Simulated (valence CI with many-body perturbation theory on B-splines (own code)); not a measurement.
**Level structure of Cn63+**

Method: relativistic CI+MBPT: three valence electrons over a frozen Dirac-Fock core [Kr] 4d10, radial functions for each j: 7 s, 7 p, 7 d, 7 f, 4 g, 2 h, with the one-electron correlation potential Σ1 (screened to all orders), the two-electron term Σ2, the three-electron term Σ3, Breit, model QED; selected single and double excitations, second order for the rest, scaled by the run's own slope (own B-spline code, finite nucleus).

No measured spectrum was set against this ion. As an estimate, large intervals hold to a few tenths of a per cent, small ones and those within an open d or f shell to about a per cent. The list stops below the first excitations out of the core. Only levels of the ground parity were solved; by the run's estimate the other parity begins above the list, which can be wrong where configurations are misplaced. The start configuration was taken from a lighter ion of the sequence.

Levels 1 to 41 of 41, with energies above the lowest level, (4f5/2^3) J=9/2. "Leading %" is the weight of the configuration and term that name the level; weights of strongly mixed levels are sums over their largest components and can fall short. In the jj column 3d3/2^4 stands for four electrons in 3d with j = 3/2. Lifetimes count E1, E2, E3, M1 and M2 decay at the calculated energies, and are blank where another channel may lead or the interval is too uncertain; long ones can be off by a factor of two.

```
No.  Configuration  Term     J  E (cm⁻¹)  Leading %  Lifetime             Leading jj
  1            4f3   4I°   9/2         0         54                   4f5/2^3 (99 %)
  2            4f3   2D°   3/2     82556         46                   4f5/2^3 (99 %)
  3            4f3   2F°   5/2    137130         40   25.1 ms         4f5/2^3 (99 %)
  4            4f3   4I°  11/2    341780         84    902 ns  4f5/2^2 4f7/2 (100 %)
  5            4f3   2G°   9/2    382440         35   1.56 μs   4f5/2^2 4f7/2 (99 %)
  6            4f3   2K°  13/2    414250         61    242 μs   4f5/2^2 4f7/2 (98 %)
  7            4f3   4F°   5/2    415970         62   1.60 μs  4f5/2^2 4f7/2 (100 %)
  8            4f3   4S°   3/2    419280         33   1.69 μs   4f5/2^2 4f7/2 (99 %)
  9            4f3   2G°   7/2    419310         54   5.57 μs  4f5/2^2 4f7/2 (100 %)
 10            4f3   2L°  15/2    450640         54   3.28 ms   4f5/2^2 4f7/2 (98 %)
 11            4f3   4G°   7/2    459600         55   1.30 μs   4f5/2^2 4f7/2 (99 %)
 12            4f3   4D°   5/2    480120         38   1.41 μs   4f5/2^2 4f7/2 (99 %)
 13            4f3   4D°   1/2    480710         67   2.03 μs  4f5/2^2 4f7/2 (100 %)
 14            4f3   4D°   3/2    481490         42   3.91 μs   4f5/2^2 4f7/2 (99 %)
 15            4f3   2I°  11/2    483390         45   35.3 μs   4f5/2^2 4f7/2 (99 %)
 16            4f3   2H°   9/2    518900         40   66.7 μs   4f5/2^2 4f7/2 (96 %)
 17            4f3   2F°   7/2    648680         45   9.41 μs   4f5/2^2 4f7/2 (93 %)
 18            4f3   4I°  13/2    713790         75    581 ns   4f5/2 4f7/2^2 (98 %)
 19            4f3   2H°   9/2    758360         41    710 ns   4f5/2 4f7/2^2 (99 %)
 20            4f3   4I°  15/2    769190         45   1.27 μs   4f5/2 4f7/2^2 (96 %)
 21            4f3   2H°  11/2    770430         62   1.24 μs   4f5/2 4f7/2^2 (98 %)
 22            4f3   4F°   7/2    773710         52    766 ns   4f5/2 4f7/2^2 (99 %)
 23            4f3   4S°   3/2    785740         42    758 ns   4f5/2 4f7/2^2 (99 %)
 24            4f3   2D°   5/2    810880         66   1.22 μs   4f5/2 4f7/2^2 (99 %)
 25            4f3   4G°   9/2    810910         54    789 ns   4f5/2 4f7/2^2 (98 %)
 26            4f3   2P°   1/2    831640         67   1.21 μs  4f5/2 4f7/2^2 (100 %)
 27            4f3   2I°  11/2    832910         39   1.43 μs   4f5/2 4f7/2^2 (99 %)
 28            4f3   2I°  13/2    836350         83   2.17 μs  4f5/2 4f7/2^2 (100 %)
 29            4f3   2L°  17/2    845220        100   2.38 μs  4f5/2 4f7/2^2 (100 %)
 30            4f3   2D°   3/2    855700         45    686 ns   4f5/2 4f7/2^2 (99 %)
 31            4f3   2F°   5/2    869330         46    581 ns   4f5/2 4f7/2^2 (99 %)
 32            4f3   4D°   7/2    884820         46   1.03 μs   4f5/2 4f7/2^2 (94 %)
 33            4f3   2G°   9/2    917810         69             4f5/2 4f7/2^2 (97 %)
 34            4f3   2G°   7/2    949480         48   1.73 μs   4f5/2 4f7/2^2 (97 %)
 35            4f3   2F°   5/2   1049200         70   1.16 μs   4f5/2 4f7/2^2 (92 %)
 36            4f3   4I°  15/2   1106900         46    585 ns         4f7/2^3 (98 %)
 37            4f3   2G°   9/2   1146800         49    568 ns         4f7/2^3 (99 %)
 38            4f3   2H°  11/2   1174800         50    565 ns         4f7/2^3 (98 %)
 39            4f3   2D°   3/2   1181600         43    552 ns        4f7/2^3 (100 %)
 40            4f3   2D°   5/2   1268300         42    553 ns         4f7/2^3 (92 %)
 41            4f3   2F°   7/2   1312200         60    445 ns         4f7/2^3 (96 %)
```

The ionisation energy to 4f2 3H_4 of the next ion comes out as 4156.4 eV. All 41 levels together are meant to be complete up to 2675600 cm⁻¹.

The calculation behind this took 37 s of wall time on one thread of Intel Xeon at 2.3 GHz. The host was shared, so the time is rough.
